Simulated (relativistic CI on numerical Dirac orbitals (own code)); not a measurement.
Method of calculation: Dirac-Coulomb-Breit CI, orbitals from a KLI potential per configuration, model QED (radiative potential, 1s self-energy scaled to tabulated hydrogen-like ionisation energies), unscaled Slater integrals (own radial code, finite nucleus).

CI space (outside the closed core [Ne]): 3s²3p⁶3d, 3s²3p⁵3d², 3s3p⁶3d², 3s²3p⁶4s, 3s²3p⁶4p, 3s²3p⁶4d, 3s²3p⁵3d4s, 3s²3p⁶4f, 3s²3p⁵3d4p, 3s²3p⁵3d4d, 3s²3p⁵3d4f, 3s3p⁶3d4s, 3s²3p⁶5s, 3s²3p⁶5p, 3s3p⁶3d4p, 3s²3p⁶5d, 3p⁶3d²4p, 3s²3p⁶5f, 3s²3p⁶5g, 3s3p⁶3d4d, 3p⁶3d³, 3p⁵3d⁴, 3p⁵3d³4s, 3p⁶3d²4s, 3p⁵3d²4s², 3p⁶3d²4d, 3p⁵3d³4d, 3p⁵3d²4s4d. Double excitations out of closed p, d and f shells are left out; levels of such configurations are missing from the list, as are those of other unlisted configurations, and high levels can miss mixing partners. These lack a partner that the ground configuration has and come out too high: 3s²3p⁵3d4p, 3s²3p⁵3d4f.

At this charge energies of transitions that change n are usually good to better than 1 %, and those within a shell (Δn = 0) to a few per cent.

Outline of the computed level scheme of Lr LXXXV. Lowest level of each configuration: 3s²3p⁶3d ²D3/2 at 0.00 eV; 3s²3p⁵3d² ⁴D°3/2 at 395.09 eV; 3s3p⁶3d² ⁴F3/2 at 2599.29 eV.

Some strong electric-dipole decays among the lowest 45 levels: 3s3p⁶3d² ⁴P1/2 → 3s²3p⁵3d² ²P°3/2 (1.0e+14 s⁻¹); 3s²3p⁵3d² ²D°3/2 → 3s²3p⁶3d ²D3/2 (1.0e+14 s⁻¹); 3s3p⁶3d² ⁴F5/2 → 3s²3p⁵3d² ²G°7/2 (7.3e+13 s⁻¹); 3s²3p⁵3d² ²P°3/2 → 3s²3p⁶3d ²D5/2 (6.6e+13 s⁻¹); 3s²3p⁵3d² ²D°5/2 → 3s²3p⁶3d ²D5/2 (6.5e+13 s⁻¹); 3s²3p⁵3d² ²F°7/2 → 3s²3p⁶3d ²D5/2 (6.2e+13 s⁻¹); 3s²3p⁵3d² ²P°1/2 → 3s²3p⁶3d ²D3/2 (5.0e+13 s⁻¹); 3s3p⁶3d² ⁴F3/2 → 3s²3p⁵3d² ⁴D°3/2 (4.0e+13 s⁻¹).

LS names give the leading component of a level, which can be under half, so a name can repeat, a term be missing and a line seem to break the LS rules.

Timing: the run behind this took 2.1 s of wall time on one thread of Intel Xeon 6975P-C (Granite Rapids). The host was shared, so the time is rough.
